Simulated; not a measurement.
Reactions of `OC[TeH]`.

Computed with an electronic-structure code on PBE0-D4/def2-TZVP structures; ΔE is electronic, products minus reactants. CBS: MP2 limit from def2 TZ/QZ plus the TZ coupled-cluster correction, frozen cores. This one scheme is used for every species. DFT in def2-TZVPP. def2 core potentials past Kr. For Ge, Te outer-core shells are correlated without core-valence functions, which leaves a few kJ/mol of doubt a bond. Scalar relativity is left out up to krypton. One conformer a species, not always the lowest. Close contacts that the SMILES don't draw, and that count in the energies: O···B 1.68 Å in `BCO`.

```json
{"reaction": "`OC[TeH]` + `C=N` → `C=NC[TeH]` + H₂O", "CCSD(T)/CBS(def2) (kJ/mol)": "?"}
{"reaction": "`OC[TeH]` + `BS` → `BSCO` + H₂Te", "CCSD(T)/CBS(def2) (kJ/mol)": "4"}
{"reaction": "`OC[TeH]` + `C=C=O` → `O=C=C[TeH]` + CH₃OH", "CCSD(T)/CBS(def2) (kJ/mol)": "-9"}
{"reaction": "`OC[TeH]` + `BCO` → `BCOCO` + H₂Te", "CCSD(T)/CBS(def2) (kJ/mol)": "1"}
{"reaction": "`OC[TeH]` + `[CH3][AlH2]` → `[CH3][AlH][TeH]` + CH₃OH", "CCSD(T)/CBS(def2) (kJ/mol)": "-163"}
{"reaction": "`OC[TeH]` + `O[SiH](O)O` → `O[Si](O)(O)[TeH]` + CH₃OH", "CCSD(T)/CBS(def2) (kJ/mol)": "-86"}
{"reaction": "`OC[TeH]` + GeH₄ → `[GeH3][TeH]` + CH₃OH", "CCSD(T)/CBS(def2) (kJ/mol)": "?"}
{"reaction": "`OC[TeH]` + `FC(F)F` → `FC(F)(F)[TeH]` + CH₃OH", "CCSD(T)/CBS(def2) (kJ/mol)": "34"}
```

Problem. Fill in the missing values. (An estimate is asked.)

Solution. The program gave: `OC[TeH]` + `C=N` → `C=NC[TeH]` + H₂O: -46.7 kJ/mol; `OC[TeH]` + GeH₄ → `[GeH3][TeH]` + CH₃OH: -93.8 kJ/mol.

Largest T1 diagnostic: 0.016, for `C=C=O`.

Wall-clock times of runs on species here (3 to 12 atoms): PBE0-D4/def2-TZVPP single point (20 runs), 0.2 to 4.5 s each; PBE0-D4/def2-TZVP vibrational analysis (17 runs), 0.8 s to 2 min each. They ran on 2 to 4 threads of various AMD EPYC and Arm Neoverse processors (where recorded). Some hosts were shared, so the times are rough. The program was a development build.
